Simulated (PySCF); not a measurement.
# A series of octahedral complexes of Fe(III)

All values are computed with PySCF: state-averaged CASSCF of the d shell with SC-NEVPT2, spin-free X2C, triple-zeta basis on the metal and double-zeta on the ligands, mean-field spin-orbit coupling; DFT geometries.

| complex | point group | M–L / Å | L–M–L / ° (cis) | solvent |
| --- | --- | --- | --- | --- |
| [Fe(NCO)6]3- | C2 | 2.08 | 90 | water |
| [Fe(H2O)6]3+ | Th | 2.00 | 90 | water |
| [Fe(NCS)6]3- | C1 | 2.08 | 90 | water |
| [FeF6]3- | Oh | 1.95 | 90 | water |

(1) What are the ground states and moments?

In [Fe(NCO)6]3-, [Fe(NCS)6]3- the symmetry is lower than cubic, so the total splitting isn't 10Dq alone: it holds the effect of the lower symmetry too.

Results:

(1) 
```
     complex  shell  ground state (NEVPT2)  total orbital splitting (CASSCF fit) / cm⁻¹  μeff(300 K) / μB
[Fe(NCO)6]3-     d5         6A (from 6A1g)                                        10918              5.92
[Fe(H2O)6]3+     d5                    6Ag                                        11534              5.92
[Fe(NCS)6]3-     d5              6A1g-like                                        11358              5.92
    [FeF6]3-     d5                   6A1g                                        10774              5.92
```

Timing: 4 timed runs behind this (inputs of 7 to 19 atoms) took 9.8 s to 2.7 min of wall time each, on one thread of Arm Neoverse V2. The hosts were shared, so the times are rough.
